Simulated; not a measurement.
Species: H I. Configuration: 1s1. Calculated with a radial shooting solver on a logarithmic mesh with Libxc functionals: non-relativistic Kohn-Sham, exchange-only LDA, spin-polarised, spherical densities, point nucleus; open shells are filled with parallel spins first.

X-ray form factor f0, the Fourier transform of the density (f0(0) = 1):

| sin(theta)/lambda (1/angstrom) | f0 (electrons) |
|---|---|
| 0.05 | 0.939 |
| 0.1 | 0.787 |
| 0.15 | 0.607 |
| 0.2 | 0.447 |
| 0.25 | 0.321 |
| 0.3 | 0.229 |
| 0.4 | 0.119 |
| 0.5 | 0.065 |
| 0.6 | 0.037 |
| 0.8 | 0.014 |
| 1 | 0.006 |
| 1.25 | 0.003 |
| 1.5 | 0.001 |
| 2 | 0.000 |

Run time: the run behind this took 0.04 s on one thread (processor not recorded).
